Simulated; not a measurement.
Rn, 86 electrons, occupied as [Rn].

Calculated with a radial shooting solver on a logarithmic mesh with Libxc functionals: non-relativistic Kohn-Sham, r2SCAN, spin-polarised, spherical densities, point nucleus; meta-GGA in the generalised Kohn-Sham scheme; relativity is left out, which matters for an element this heavy.

Energy parts (hartree):
| part | energy |
|---|---|
| total | -21871.2411 |
| kinetic | 21866.4596 |
| electron-nucleus | -51977.4361 |
| Hartree | 8631.6433 |
| exchange-correlation | -391.9079 |

Orbitals (lengths in bohr, moments of r in powers of bohr; <r^-3> diverges for s and p1/2):
orbital	occ.	eigenvalue (hartree)	<r^4>	<1/r>	<r>	<r^-3>
1s	2	-3210.219	4.311e-07	85.44	0.01759	-
2s	2	-548.5258	0.00006828	20.21	0.07383	-
2p	6	-529.0386	0.00004254	20.23	0.06233	22770
3s	2	-134.2164	0.002247	7.911	0.1848	-
3p	6	-124.8594	0.001968	7.862	0.1756	5080
3d	10	-107.4164	0.001281	7.796	0.1528	913.5
4s	2	-31.73838	0.04597	3.527	0.3994	-
4p	6	-27.51152	0.04834	3.441	0.4008	1259
4d	10	-19.69204	0.05328	3.272	0.4016	204.6
4f	14	-9.02905	0.06527	2.994	0.3995	49.39
5s	2	-6.03354	0.9691	1.556	0.8607	-
5p	6	-4.51428	1.252	1.459	0.9097	259.7
5d	10	-1.95047	2.622	1.233	1.062	32.46
6s	2	-0.64088	39.09	0.5999	2.126	-
6p	6	-0.29944	84.59	0.5020	2.525	28.59

The highest occupied level is 6p at -8.148 eV. Virial ratio -V/T = 2.00022.

The calculation behind this needed 0.37 s on one thread (processor not recorded).
